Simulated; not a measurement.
Relaxation of Be2Cl4 (start arrangement: two intended bridges, planar ring). Method: PBE0-D3(BJ)/def2-TZVP, restricted.

Input:
```yaml
crystal:
  periodic: [false, false, false]
  atoms:
    - { symbol: Be, position_ang: [0.0, 0.0, -1.485] }
    - { symbol: Be, position_ang: [0.0, 0.0, 1.485] }
    - { symbol: Cl, position_ang: [0.0, 0.0, -3.465] }
    - { symbol: Cl, position_ang: [0.0, 0.0, 3.465] }
    - { symbol: Cl, position_ang: [1.5387, 0.0, 0.0] }
    - { symbol: Cl, position_ang: [-1.5387, 0.0, 0.0] }
basis:
  gaussian: { orbitals: def2-TZVP }
hamiltonian:
  xc: pbe0
  dispersion: d3bj
magnetization:
  spin_polarized: false
relax:
  f_tol: 0.004
  max_steps: 150
  escape_saddle: false
```

Output:

```
[...]
integrals: 0.13 GiB planned
1354 factors; their error is unknown
mean field: 1.17 GiB planned
mean field evaluation 1: about -50883.2869 eV, gradient 2.3e1 eV
mean field evaluation 2: about -50882.7946 eV, gradient 2.9e1 eV
mean field evaluation 4: about -50884.7567 eV, gradient 9.0e-1 eV
mean field evaluation 8: about -50884.9075 eV, gradient 1.9e-2 eV
mean field -50884.90750552 eV, -1869.9858597989 hartree, gradient 3.1e-5 eV, S^2 0.000000; 0 other end points of the search recorded, 0 dependent functions left out
the calculation of the forces begins
reference -50884.90754202 eV, -1869.9858611400 hartree; 38, 38 occupied and 148, 148 virtual orbitals, 1354 factors
relax step   1: F+E_penalty+E_count = -50885.12077344 eV  Δ(F+E_penalty+E_count) = +0.000e0 eV  max|allowed force component| = 2.280e0 eV/Å  Δτ_max = 0.0000 Å  (25 SCF iters, accepted)
these checks for a lower state are left out or cut short: starts, cluster_reference, orbital_swaps, neighbouring_geometries, increment
integrals: 0.13 GiB planned
1354 factors; their error is unknown
mean field: 1.19 GiB planned
mean field evaluation 16: about -50885.3692 eV, gradient 6.3e-2 eV
mean field -50885.51808908 eV, -1870.0082983306 hartree, gradient 7.2e-6 eV, S^2 0.000000; 0 other end points of the search recorded, 0 dependent functions left out
the calculation of the forces begins
reference -50885.51812530 eV, -1870.0082996618 hartree; 38, 38 occupied and 148, 148 virtual orbitals, 1354 factors
relax step   2: F+E_penalty+E_count = -50885.74278807 eV  Δ(F+E_penalty+E_count) = -6.220e-1 eV  max|allowed force component| = 1.270e0 eV/Å  Δτ_max = 0.1947 Å  (29 SCF iters, accepted)
these checks for a lower state are left out or cut short: starts, cluster_reference, orbital_swaps, neighbouring_geometries, increment
integrals: 0.14 GiB planned
1354 factors; their error is unknown
mean field: 1.20 GiB planned
mean field -50885.70429934 eV, -1870.0151414314 hartree, gradient 1.0e-5 eV, S^2 0.000000; 0 other end points of the search recorded, 0 dependent functions left out
the calculation of the forces begins
reference -50885.70433516 eV, -1870.0151427480 hartree; 38, 38 occupied and 148, 148 virtual orbitals, 1354 factors
relax step   3: F+E_penalty+E_count = -50885.94255025 eV  Δ(F+E_penalty+E_count) = -1.998e-1 eV  max|allowed force component| = 5.150e-1 eV/Å  Δτ_max = 0.1979 Å  (28 SCF iters, accepted)
these checks for a lower state are left out or cut short: starts, cluster_reference, orbital_swaps, neighbouring_geometries, increment
integrals: 0.14 GiB planned
1354 factors; their error is unknown
mean field: 1.20 GiB planned
mean field evaluation 32: about -50885.5826 eV, gradient 9.2e-3 eV
mean field -50885.73161432 eV, -1870.0161452385 hartree, gradient 5.6e-5 eV, S^2 0.000000; 0 other end points of the search recorded, 0 dependent functions left out
the calculation of the forces begins
reference -50885.73165018 eV, -1870.0161465563 hartree; 38, 38 occupied and 148, 148 virtual orbitals, 1354 factors
relax step   4: F+E_penalty+E_count = -50885.96763677 eV  Δ(F+E_penalty+E_count) = -2.509e-2 eV  max|allowed force component| = 3.073e-2 eV/Å  Δτ_max = 0.0294 Å  (24 SCF iters, accepted)
these checks for a lower state are left out or cut short: starts, cluster_reference, orbital_swaps, neighbouring_geometries, increment
integrals: 0.14 GiB planned
1354 factors; their error is unknown
mean field: 1.20 GiB planned
mean field -50885.73170467 eV, -1870.0161485588 hartree, gradient 4.6e-5 eV, S^2 0.000000; 0 other end points of the search recorded, 0 dependent functions left out
the calculation of the forces begins
reference -50885.73174052 eV, -1870.0161498765 hartree; 38, 38 occupied and 148, 148 virtual orbitals, 1354 factors
relax step   5: F+E_penalty+E_count = -50885.96768143 eV  Δ(F+E_penalty+E_count) = -4.466e-5 eV  max|allowed force component| = 4.521e-3 eV/Å  Δτ_max = 0.0013 Å  (21 SCF iters, accepted)
these checks for a lower state are left out or cut short: starts, cluster_reference, orbital_swaps, neighbouring_geometries, increment
integrals: 0.14 GiB planned
1354 factors; their error is unknown
mean field: 1.20 GiB planned
mean field -50885.73169283 eV, -1870.0161481237 hartree, gradient 1.3e-5 eV, S^2 0.000000; 0 other end points of the search recorded, 0 dependent functions left out
the calculation of the forces begins
reference -50885.73172868 eV, -1870.0161494413 hartree; 38, 38 occupied and 148, 148 virtual orbitals, 1354 factors
relax step   6: F+E_penalty+E_count = -50885.96768252 eV  Δ(F+E_penalty+E_count) = -1.091e-6 eV  max|allowed force component| = 3.036e-4 eV/Å  Δτ_max = 0.0003 Å  (19 SCF iters, accepted)
integrals: 0.14 GiB planned
1354 factors; their error is unknown
mean field: 1.20 GiB planned
mean field -50885.73169283 eV, -1870.0161481237 hartree, gradient 1.3e-5 eV, S^2 0.000000; 1 other end points of the search recorded, 0 dependent functions left out
the calculation of the forces begins
reference -50885.73172868 eV, -1870.0161494413 hartree; 38, 38 occupied and 148, 148 virtual orbitals, 1354 factors
Total energy: -50885.96771838 eV, -1870.0248219026 hartree
Atom 0 at    -0.000000    -0.000000    -1.272846 Å, force    -0.000000     0.000000     0.000304 eV/Å
Atom 1 at    -0.000000    -0.000000     1.272846 Å, force     0.000000     0.000000    -0.000304 eV/Å
Atom 2 at     0.000000     0.000000    -3.097199 Å, force     0.000000     0.000000     0.000033 eV/Å
Atom 3 at     0.000000     0.000000     3.097199 Å, force     0.000000     0.000000    -0.000033 eV/Å
Atom 4 at     1.537665    -0.000000     0.000000 Å, force    -0.000079    -0.000000    -0.000000 eV/Å
Atom 5 at    -1.537665    -0.000000    -0.000000 Å, force     0.000079    -0.000000    -0.000000 eV/Å
Dipole moment:    -0.000000    -0.000000     0.000000 e Å
```

Vibrations at the relaxed geometry, end of the output:

```
mean field -50885.73164681 eV, -1870.0161464327 hartree, gradient 2.2e-6 eV, S^2 0.000000; 0 other end points of the search recorded, 0 dependent functions left out
the calculation of the forces begins
reference -50885.73168267 eV, -1870.0161477503 hartree; 38, 38 occupied and 148, 148 virtual orbitals, 1354 factors
Total energy: -50885.96771838 eV, -1870.0248219026 hartree
Atom 0 at     0.000000     0.000000    -1.272846 Å, force    -0.000000     0.000000     0.000303 eV/Å
Atom 1 at     0.000000     0.000000     1.272846 Å, force     0.000000     0.000000    -0.000303 eV/Å
Atom 2 at     0.000000     0.000000    -3.097199 Å, force     0.000000     0.000000     0.000034 eV/Å
Atom 3 at     0.000000     0.000000     3.097199 Å, force     0.000000     0.000000    -0.000034 eV/Å
Atom 4 at     1.537665     0.000000     0.000000 Å, force    -0.000080    -0.000000    -0.000000 eV/Å
Atom 5 at    -1.537665     0.000000     0.000000 Å, force     0.000080    -0.000000    -0.000000 eV/Å
Dipole moment:     0.000000     0.000000    -0.000000 e Å
Vibrations: 35.63 112.31 169.09 195.32 270.63 304.75 318.64 359.35 462.69 668.08 886.40 945.49 cm⁻¹, zero-point energy 0.293122 eV
```

Outcome: the network of the start is kept, and the end is planar, 6 bonds (2 Be with 3 neighbours, 2 Cl with 1 neighbour, 2 Cl with 2 neighbours); minimum. Bonds are judged by distance (1.2 times the sum of covalent radii, 1.32 for bridging hydrogen, 1.5 where pieces are held stiffly; atoms across a flat four-ring of two O, N, S or halogen bridges, and doubly bridged s-block atoms, are not joined).
